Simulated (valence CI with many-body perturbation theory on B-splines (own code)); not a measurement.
Results of a calculation; reference values are marked as such.
# Basis-set convergence for Cm31+

Method: relativistic CI+MBPT: five valence electrons over a frozen Dirac-Fock core [Kr] 4d10 4f14, radial functions for each j: 9 s, 9 p, 8 d, 6 f, 3 g, 1 h, with the one-electron correlation potential Σ1 (screened to all orders), the two-electron term Σ2, the three-electron term Σ3, Breit, model QED; selected single and double excitations, second order for the rest, scaled by the run's own slope (own B-spline code, finite nucleus).

The last digits are not significant, and no measured levels were compared; by estimate large intervals hold to a few tenths of a per cent, small ones and those within an open d or f shell to about a per cent. The list stops below the first excitations out of the core.

The reference run has the lowest level (5s^2 5p1/2^2 5p3/2) J=3/2 and an ionisation energy of 1011.16 eV. Its largest variational space holds 19999 state functions.

Levels are named by their leading jj configuration (3d3/2^4 stands for four electrons in 3d with j = 3/2), which in mixed levels can hold well under half, so a name can repeat and another be missing.

Changed runs:
A. basis 6 s, 6 p, 5 d, 3 f, 1 g
B. basis 5 s, 5 p, 4 d, 2 f

Excitation energies of the reference run in cm⁻¹, and shifts in cm⁻¹:

```json
{"Level": "(5s^2 5p1/2 5p3/2^2) J=3/2", "Reference": "710095", "A": "-178", "B": "-487"}
{"Level": "(5s^2 5p1/2 5p3/2^2) J=5/2", "Reference": "738664", "A": "-60", "B": "-26"}
{"Level": "(5s^2 5p1/2 5p3/2^2) J=1/2", "Reference": "775545", "A": "+10", "B": "+222"}
{"Level": "(5s^2 5p1/2^2 5d3/2) J=3/2", "Reference": "941281", "A": "+74", "B": "+543"}
{"Level": "(5s^2 5p1/2^2 5d5/2) J=5/2", "Reference": "1106600", "A": "+90", "B": "+671"}
{"Level": "(5s 5p1/2^2 5p3/2^2) J=5/2", "Reference": "1320840", "A": "-158", "B": "-216"}
{"Level": "(5s 5p1/2^2 5p3/2^2) J=1/2", "Reference": "1397500", "A": "-30", "B": "+203"}
{"Level": "(5s 5p1/2^2 5p3/2^2) J=3/2", "Reference": "1405240", "A": "-38", "B": "+131"}
{"Level": "(5s^2 5p3/2^3) J=3/2", "Reference": "1491330", "A": "-139", "B": "-162"}
{"Level": "Ionisation energy (eV)", "Reference": "1011.16", "A": "-0.05", "B": "-0.16"}
```

Time and hardware: 3 timed runs behind this needed 76 s to 2 min of wall time each, on one thread of Arm Neoverse V1. The hosts were shared with other jobs.
